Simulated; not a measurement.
`F/C=[C](\F)[AlH2]` + `NC(O)=S` → `NC(=S)[O][AlH2]` + `F/C=C/F`  (ligand exchange at the Al–C bond)

Program: an electronic-structure code. Geometries: PBE0-D4/def2-TZVP. ΔE: electronic, gas phase. CBS: MP2 limit from def2 TZ/QZ plus the TZ coupled-cluster correction, frozen cores. Double bonds are as drawn, so ΔE can hold a change between cis and trans. Functionals use def2-TZVPP. Each species was taken in one conformer, which may not be the lowest.

Task: Is it downhill or uphill in electronic energy at CCSD(T)/CBS, and by how much? (Estimate.)

Result: the program gave: Downhill: ΔE = -86.2 kJ/mol.

Task: What do these levels give: PBE-D4, ωB97X-V, PBE, PBE0, SCS-MP2/def2-QZVPP, MP2/CBS(def2)? (Best estimate.)

Result: the program gave: PBE-D4 -73.6, ωB97X-V -82.4, PBE -72.4, PBE0 -76.5, SCS-MP2/def2-QZVPP -89.2, MP2/CBS(def2) -86.3 kJ/mol.

Largest T1 diagnostic among the species: 0.017.

In def2-TZVPP, CCSD(T) changes the Hartree–Fock value by +8.4 kJ/mol (the triples alone add +2.1 kJ/mol) and MP2 changes it by +8.3 kJ/mol. From PBE to PBE0 (25 % exact exchange), in def2-TZVPP and without D4, ΔE moves by −4.1 kJ/mol.

Wall-clock times of runs on species here (6 to 9 atoms): PBE-D4/def2-TZVPP single point (4 runs), 0.55 to 2.5 s each; PBE0-D4/def2-TZVP vibrational analysis (3 runs), 17 s to 2 min each. They ran on 2 to 4 threads of various Arm Neoverse and Intel Xeon processors (where recorded). Some hosts were shared with other jobs. The program was a development build.
